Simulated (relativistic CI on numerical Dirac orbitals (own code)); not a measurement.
**Line list: Electric-dipole lines, Rf XXXVII**

Computed by Dirac-Coulomb-Breit CI, KLI orbitals optimised for each configuration, QED by a radiative potential, unscaled Slater integrals (own radial code, finite nucleus).

Configuration list (outside the closed core [Kr] 4d10 4f14): 5s2.5p6, 5s2.5p5.5d, 5s2.5p5.5f, 5s.5p6.5d, 5s2.5p5.5g, 5s.5p6.5f, 5s2.5p5.6s, 5s.5p6.5g, 5p6.5d2, 5p5.5d3, 5p5.5d2.5f, 5p5.5d2.5g, 5p5.5d2.6s. Double excitations out of closed p, d and f shells are left out; levels of such configurations are missing from the list, as are those of other unlisted configurations, and high levels can miss mixing partners.

```
λ vac (nm)                  Lower                  Upper   A (s⁻¹)  log gf  S velocity/length
    3.0480       5s2.5p6 1S_0 [1]  5s2.5p5.6s 1P°_1 [25]  2.99e+12    0.10               0.90
    4.0212       5s2.5p6 1S_0 [1]  5s2.5p5.5d 1P°_1 [11]  4.96e+12    0.56               0.80
    4.0334      5p6.5d2 1G_4 [59]    5p5.5d3 1G°_4 [153]  5.35e+12    1.07               0.85
    4.6997   5s2.5p5.5d 1D°_2 [7]    5s.5p6.5d 1D_2 [27]  1.35e+12    0.35               0.88
    4.7448   5s2.5p5.5d 3P°_1 [3]    5s.5p6.5d 3D_1 [22]  1.78e+12    0.26               0.84
    4.7506   5s2.5p5.5d 3F°_3 [4]    5s.5p6.5d 3D_2 [23]  2.13e+12    0.56               0.96
    4.7560  5s2.5p5.5g 3H°_6 [34]    5s.5p6.5g 3G_5 [52]  1.97e+12    0.87               0.82
    4.7608   5s2.5p5.5f 3G_5 [18]   5s.5p6.5f 3F°_4 [44]  1.92e+12    0.77               0.89
    4.7643   5s2.5p5.5f 3G_4 [16]   5s.5p6.5f 3F°_3 [43]  1.95e+12    0.67               0.90
    4.7660   5s2.5p5.5d 3F°_4 [6]    5s.5p6.5d 3D_3 [26]  1.90e+12    0.66               1.00
    4.7697   5s2.5p5.5d 3D°_2 [5]    5s.5p6.5d 3D_2 [23]  9.53e+11    0.21               0.86
    4.7971   5s2.5p5.5d 3D°_2 [5]    5s.5p6.5d 3D_1 [22]  1.38e+12    0.16               0.94
    4.8823   5s2.5p5.5d 3D°_3 [8]    5s.5p6.5d 3D_3 [26]  9.54e+11    0.38               0.90
    5.7799     5p5.5d3 3F°_3 [66]  5p5.5d2.5f 3G_4 [196]  2.28e+12    1.01               0.86
    5.9358  5s2.5p5.5d 3F°_2 [10]   5s2.5p5.5f 3G_3 [28]  1.27e+12    0.67               0.97
    5.9511   5s2.5p5.5d 3D°_2 [5]   5s2.5p5.5f 3F_3 [17]  1.00e+12    0.57               0.95
    5.9635    5s.5p6.5d 3D_1 [22]   5s.5p6.5f 3F°_2 [42]  1.54e+12    0.61               0.92
    5.9791   5s2.5p5.5d 3F°_3 [4]   5s2.5p5.5f 3G_4 [16]  1.25e+12    0.78               0.99
    5.9837   5s2.5p5.5d 3P°_1 [3]   5s2.5p5.5f 3D_2 [15]  6.46e+11    0.24               0.90
    6.0008    5s.5p6.5d 3D_2 [23]   5s.5p6.5f 3F°_3 [43]  1.33e+12    0.70               0.93
    6.2056  5s2.5p5.5d 1P°_1 [11]   5s2.5p5.5f 3F_2 [29]  1.07e+12    0.49               0.97
    6.5370  5s2.5p5.5d 3P°_2 [12]   5s2.5p5.5f 3D_3 [30]  1.15e+12    0.71               0.86
    6.5657    5s.5p6.5d 3D_3 [26]   5s.5p6.5f 3F°_4 [44]  1.07e+12    0.79               0.92
    6.5755   5s2.5p5.5d 3F°_4 [6]   5s2.5p5.5f 3G_5 [18]  1.04e+12    0.87               0.99
    6.5821   5s2.5p5.5d 1D°_2 [7]   5s2.5p5.5f 1F_3 [19]  8.24e+11    0.57               0.90
    6.5926  5s2.5p5.5d 3F°_3 [13]   5s2.5p5.5f 3G_4 [31]  1.04e+12    0.78               0.96
    6.6079   5s2.5p5.5d 3D°_3 [8]   5s2.5p5.5f 3F_4 [20]  9.48e+11    0.75               0.94
    6.6303    5s.5p6.5d 1D_2 [27]   5s.5p6.5f 1F°_3 [45]  1.12e+12    0.71               0.92
    6.6975       5s2.5p6 1S_0 [1]   5s2.5p5.5d 1P°_1 [9]  1.60e+12    0.51               0.70
    6.7809      5p6.5d2 3F_2 [54]     5p5.5d3 3G°_3 [87]  1.57e+12    0.88               0.87
    6.7902      5p6.5d2 1G_4 [59]    5p5.5d3 1G°_4 [118]  1.42e+12    0.95               0.77
    6.8220      5p6.5d2 3F_4 [60]    5p5.5d3 3F°_4 [131]  1.40e+12    0.94               0.80
    6.9869   5s2.5p5.5f 3F_3 [17]  5s2.5p5.5g 1G°_4 [37]  5.58e+11    0.56               1.01
    6.9952   5s2.5p5.5f 3G_3 [28]  5s2.5p5.5g 3H°_4 [46]  8.34e+11    0.74               1.03
    7.0070   5s2.5p5.5f 3D_2 [15]  5s2.5p5.5g 3F°_3 [33]  5.58e+11    0.46               0.93
    7.0266   5s2.5p5.5f 3G_4 [16]  5s2.5p5.5g 3H°_5 [35]  8.25e+11    0.83               1.05
    7.0457   5s2.5p5.5d 1P°_1 [9]   5s2.5p5.5f 1D_2 [21]  6.61e+11    0.39               1.05
    7.0827   5s2.5p5.5f 3F_2 [29]  5s2.5p5.5g 3G°_3 [49]  8.61e+11    0.66               0.97
    7.2282   5s2.5p5.5f 1F_3 [19]  5s2.5p5.5g 3F°_4 [36]  4.90e+11    0.54               0.94
    7.2351   5s.5p6.5f 3F°_4 [44]    5s.5p6.5g 3G_5 [52]  7.63e+11    0.82               0.99
    7.2462   5s2.5p5.5f 3G_5 [18]  5s2.5p5.5g 3H°_6 [34]  7.87e+11    0.91               1.06
    7.2505   5s2.5p5.5f 3D_3 [30]  5s2.5p5.5g 3F°_4 [48]  8.88e+11    0.80               0.93
    7.2556   5s2.5p5.5f 3G_4 [31]  5s2.5p5.5g 3H°_5 [47]  7.87e+11    0.83               1.03
    7.2616   5s2.5p5.5f 3F_4 [20]  5s2.5p5.5g 3G°_5 [38]  7.50e+11    0.81               1.00
    7.3635   5s2.5p5.5f 1D_2 [21]  5s2.5p5.5g 1F°_3 [39]  6.03e+11    0.54               1.01
```

Terms are leading LS components. Brackets give the number of a level in order of energy, since labels repeat. The list gives strong lines, with weight on those to low levels, among the lowest 200 of 1252 levels, so that lines to higher ones, which can be the strongest, are missing. Levels whose partners in the same complex of configurations lie outside the list can be far off, and so can their lines. Rates are taken at the computed energies, electric ones in the length gauge. A velocity-to-length ratio far from 1 marks an uncertain rate.

At this charge energies of transitions that change n are usually good to better than 1 %, and those within a shell (Δn = 0) to a few per cent.

LS names give the leading component of a level, which can be under half, so a name can repeat, a term be missing and a line seem to break the LS rules.

Time and hardware: the calculation behind this took 2.1 s on one thread of Arm Neoverse N1. The host was shared with other jobs, which can slow a run.
